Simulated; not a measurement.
Gas-phase electronic energies from the program, PBE0-D4/def2-TZVP geometries. CBS: MP2 limit from def2 TZ/QZ plus the TZ coupled-cluster correction, frozen cores. DFT in def2-TZVPP. def2 core potentials past Kr. For Sb outer-core shells are correlated without core-valence functions, which leaves a few kJ/mol of doubt a bond. One conformer a species, not always the lowest.

Reaction (redistribution): `OC[SiH2][SbH2]` + `C[SiH](F)CS` → `SC[SiH2][SbH2]` + `C[SiH](F)CO`

```csv
species,PBE0-D4 energy (Eh)
`OC[SiH2][SbH2]`,-647.08816
`C[SiH](F)CS`,-867.68799
`SC[SiH2][SbH2]`,-969.99069
`C[SiH](F)CO`,-544.78298
```

(1) Work out ΔE.

Largest T1 diagnostic among the species: 0.013.

Answers

(1) ΔE = (-969.99069) + (-544.78298) − (-647.08816) − (-867.68799) = 0.00248 Eh = +0.07 eV. CCSD(T)/CBS gives +0.05 eV.

In def2-TZVPP, CCSD(T) changes the Hartree–Fock value by +0.05 eV (the triples alone add +0.01 eV) and MP2 changes it by +0.04 eV. The D4 term adds +0.04 eV with B3LYP and +0.02 eV with PBE0; it sums over pairs of atoms, weighted by their polarisabilities, and B3LYP, whose exchange is more repulsive, gets the larger term.

B3LYP here is the variant with VWN-RPA as its local correlation; programs differ in this.

Wall-clock times of runs on species here (11 to 12 atoms): PBE0-D4/def2-TZVPP single point (4 runs), 3 to 4.1 s each; PBE0-D4/def2-TZVP relaxation (4 runs), 22 to 38 s each; CCSD(T)/def2-TZVPP single point (4 runs), 3.3 to 4.2 min each. They ran on 4 threads of Arm Neoverse V1 or Arm Neoverse V2. The hosts were shared, so the times are rough. The program was a development build.
